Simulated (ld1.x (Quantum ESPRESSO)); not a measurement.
## Cm (Z = 96): PAW pseudisation with BP86, scalar-relativistic reference atom.

```json
{
  "Element": "curium",
  "Generator": "ld1.x (Quantum ESPRESSO) 7.5",
  "Type": "PAW",
  "Functional": "BP86",
  "Relativity": "scalar-relativistic",
  "Frozen core": "[Xe] 4f14 5d10 6s2",
  "Valence charge": "16",
  "Reference configuration": "5f7 6p6 6d1 7s0 7p0 (charge +2)",
  "Partial waves": "7s (bound, empty): rcut 2.85, rcutus 3.15 bohr; 7s channel at 0.05 Ry: rcut 2.85, rcutus 3.15 bohr; 6p (bound): rcut 2.10, rcutus 2.55 bohr; 7p (bound, empty): rcut 2.10, rcutus 2.55 bohr; 6d (bound): rcut 2.95, rcutus 4.00 bohr; 6d channel at 3.6 Ry: rcut 2.95, rcutus 4.00 bohr; 5f (bound): rcut 1.25, rcutus 1.45 bohr; 5f channel at -0.75 Ry: rcut 1.25, rcutus 1.45 bohr",
  "Local potential": "all-electron potential smoothed inside 3.35 bohr (lloc = -1)",
  "Core correction": "Bessel-smoothed model core inside 1.20 bohr",
  "Augmentation charge": "BESSEL, radius 0.95 bohr"
}
```

All-electron outer shells of the reference configuration (BP86, scalar-relativistic, ld1.x):

```json
{"shell": "5d", "level (eV)": "-135.01", "outermost node (bohr)": "0.40", "outermost maximum (bohr)": "0.73"}
{"shell": "6s", "level (eV)": "-70.08", "outermost node (bohr)": "0.72", "outermost maximum (bohr)": "1.23"}
{"shell": "6p", "level (eV)": "-39.90", "outermost node (bohr)": "0.82", "outermost maximum (bohr)": "1.49"}
{"shell": "5f", "level (eV)": "-20.74", "outermost node (bohr)": "0.40", "outermost maximum (bohr)": "0.91"}
{"shell": "7s", "level (eV)": "-15.89", "outermost node (bohr)": "1.59", "outermost maximum (bohr)": "2.96"}
{"shell": "6d", "level (eV)": "-14.61", "outermost node (bohr)": "0.98", "outermost maximum (bohr)": "2.11"}
{"shell": "7p", "level (eV)": "-10.34", "outermost node (bohr)": "1.99", "outermost maximum (bohr)": "3.85"}
```

Calculated quality:

```json
{"Cutoffs needed": "90 Ry and 140 Ry (the cutoffs (Ry, on a coarse ladder) from which the occupation-weighted sum of valence levels, in a spherical-Bessel basis at the reference potential, stays within 10 and 1 mRy of its value at 400 Ry)", "Ghost test": "no extra level below or beside the all-electron valence levels (s, p, d, f tested) (spherical-Bessel basis up to 400 Ry, 20 bohr box)", "Configuration tests": "test run stopped at test 1 of 7 (negative rho)", "Lowest eigenvalue of the overlap operator": "0.11 (p channel)"}
```

Generation and tests took about 1.4 s on one core of a shared server CPU.
